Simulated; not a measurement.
One change: `C=C(C)CN` becomes `C=C(C)[SiH2]F`.

PBE0-D4/def2-TZVP geometries, multiplicity 1. Each molecule was computed in one conformer, which needn't be the lowest.

```json
{"property": "LUMO energy (ωB97M-V/def2-TZVPP) / eV", "`C=C(C)CN`": "2.25"}
{"property": "HOMO–LUMO gap (B3LYP/def2-TZVPP) / eV", "`C=C(C)CN`": "6.85"}
{"property": "HOMO energy (PBE/def2-TZVPP) / eV", "`C=C(C)CN`": "-5.46"}
{"property": "HOMO energy (B3LYP/def2-TZVPP) / eV", "`C=C(C)CN`": "-6.73"}
{"property": "HOMO–LUMO gap (PBE0/def2-TZVPP) / eV", "`C=C(C)CN`": "7.35"}
{"property": "LUMO energy (PBE0/def2-TZVPP) / eV", "`C=C(C)CN`": "0.39"}
```

Problem. What does the change do to each property? (Estimate.)

Solution. The program gave:
| property | `C=C(C)[SiH2]F` | shift |
| --- | --- | --- |
| LUMO energy (ωB97M-V/def2-TZVPP) / eV | 1.73 | -0.52 |
| HOMO–LUMO gap (B3LYP/def2-TZVPP) / eV | 6.95 | 0.10 |
| HOMO energy (PBE/def2-TZVPP) / eV | -6.65 | -1.19 |
| HOMO energy (B3LYP/def2-TZVPP) / eV | -7.54 | -0.81 |
| HOMO–LUMO gap (PBE0/def2-TZVPP) / eV | 7.39 | 0.04 |
| LUMO energy (PBE0/def2-TZVPP) / eV | -0.37 | -0.76 |

B3LYP here is the variant with VWN-RPA as its local correlation; programs differ in this.

Positive LUMOs are unbound, so they and the gaps depend on the basis.

Wall-clock times of runs on species here (12 to 14 atoms): PBE0-D4/def2-TZVPP single point (2 runs), 2 to 2.2 s each; wB97M-V/def2-TZVPP single point (2 runs), 7 to 9 s each; PBE0-D4/def2-TZVP relaxation (2 runs), 20 to 22 s each. They ran on 4 threads of Arm Neoverse V2 or Intel Xeon Platinum 8488C. The hosts were shared with other jobs. The program was a development build.
